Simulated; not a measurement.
Neutral ytterbium, 70 electrons, occupied as [Xe] 4f14 6s2 (the NIST ground configuration). Method: Dirac Kohn-Sham, B86b exchange with PBE correlation, spin-unpolarised, spherical densities, finite nucleus; Fermi nuclear charge, rms radius 5.3108 fm; computed with a radial shooting solver on a logarithmic mesh with Libxc functionals.

X-ray form factor f0, the Fourier transform of the density (f0(0) = 70):

sin(theta)/lambda (1/angstrom),f0 (electrons)
0.05,68.771
0.1,65.943
0.15,62.646
0.2,59.224
0.25,55.740
0.3,52.292
0.4,45.907
0.5,40.473
0.6,35.909
0.8,28.712
1,23.503
1.25,19.210
1.5,16.550
2,13.058

Timing: the run behind this took 0.22 s (wall time) on one thread (processor not recorded).
